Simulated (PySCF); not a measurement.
Isomers of CH7ClGeSi, mass 155.922 u with the commonest isotopes. Computed with PBE0-D3(BJ)/def2-SVP geometry optimisation, gas phase (PySCF 2.14.0). One conformer each, none proved a minimum here; rigid rotors.

Problem. Order these by rotational constant A, largest first.
A. `[SiH3][C@H](Cl)[GeH3]`
B. `[Cl:1][CH2:2][SiH2:3][GeH3:4]` with Cl1–C2–Si3–Ge4 -53°
C. `[SiH3:1][GeH2:2][CH2:3][Cl:4]` with Si1–Ge2–C3–Cl4 -48°

Solution. B (4153 MHz), C (3230 MHz), A (3013 MHz).

Problem. Order these by radius of gyration √(Σ m r²/M), largest first.
A. `[SiH3][C@H](Cl)[GeH3]`
B. `[Cl:1][CH2:2][SiH2:3][GeH3:4]` with Cl1–C2–Si3–Ge4 -53°
C. `[SiH3:1][GeH2:2][CH2:3][Cl:4]` with Si1–Ge2–C3–Cl4 -48°

Solution. B (1.825 Å), A (1.711 Å), C (1.680 Å).

Problem. Order these by rotational constant C, largest first.
A. `[SiH3][C@H](Cl)[GeH3]`
B. `[Cl:1][CH2:2][SiH2:3][GeH3:4]` with Cl1–C2–Si3–Ge4 -53°
C. `[SiH3:1][GeH2:2][CH2:3][Cl:4]` with Si1–Ge2–C3–Cl4 -48°

Solution. C (1187 MHz), A (1138 MHz), B (1002 MHz).

```
               SMILES  point group  Ia (u·Å²)  Ib (u·Å²)  Ic (u·Å²)      κ  μa (D)  μb (D)  μc (D)
      ClC[SiH2][GeH3]           C1     121.70     412.24     504.44  -0.86    0.08    1.34    0.71
[SiH3][C@H](Cl)[GeH3]           C1     167.75     301.24     444.06  -0.42    0.64    0.94    0.75
  [SiH3][GeH2][CH2]Cl           C1     156.47     298.41     425.59  -0.50    0.46    1.22    0.72
```

Cost: 3 timed runs behind this (PBE0-D3(BJ)/def2-SVP geometry optimisation; inputs of 11 atoms) took 50 s of wall time each, on one thread of AMD EPYC or Arm Neoverse V1 (where recorded). Some hosts were shared with other jobs.
